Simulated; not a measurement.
Reactions of CH$_{2}$BF$_{2}$N, SMILES `C=NB(F)F`.

Gas-phase electronic energies from the program, PBE0-D4/def2-TZVP geometries. CBS: MP2 limit from def2 TZ/QZ plus the TZ coupled-cluster correction, frozen cores. This one scheme is used for every species, atoms too. Open shells (•) are unrestricted, without spin–orbit coupling. Spin–orbit coupling would lower the free atoms: a little for B, C, F. For Br outer-core shells are correlated without core-valence functions, so the limit isn't a true one: a few kJ/mol of doubt a bond, and 10 to 20 or more in all where bonds break to atoms. Scalar relativity is left out up to krypton. One conformer a species, not always the lowest.

```csv
reaction,CCSD/CBS(def2) (eV),CCSD(T)/CBS(def2) (eV)
`C=NB(F)F` + HBr → `C=NB(F)Br` + H–F,0.66,0.62
`C=NB(F)F` + `CC(=O)O` → `CC(=O)OB(F)F` + `C=N`,-0.27,-0.27
`C=NB(F)F` + SiH₄ → `C=NB(F)[SiH3]` + H–F,1.58,1.53
`C=NB(F)F` + `N[SiH3]` → `N[SiH2]B(F)F` + `C=N`,0.92,0.90
`C=NB(F)F` + H₂O → `C=NB(O)F` + H–F,0.17,0.16
`C=NB(F)F` + H₂O → `OB(F)F` + `C=N`,-0.68,-0.67
`C=NB(F)F` + CH₄ → `C=NB(C)F` + H–F,1.37,1.35
`C=NB(F)F` + H₂ → `C=NBF` + H–F,1.14,1.15
`C=NB(F)F` → B• + C• + 2 F• + 2 H• + N•,31.81,32.40
`C=NB(F)F` + CH₃SH → `CSB(F)F` + `C=N`,0.00,-0.03
```

Largest T1 diagnostic: 0.015, for `C=NB(F)[SiH3]`.

Wall times of runs on species here: PBE0-D4/def2-TZVP vibrational analysis (19 runs), 0.15 s to 2.3 min each. They ran on 2 to 4 threads of various AMD EPYC, Arm Neoverse and Intel Xeon processors (where recorded), plus one NVIDIA H100 GPU for one of the runs. Some shared hosts and GPUs; development build.
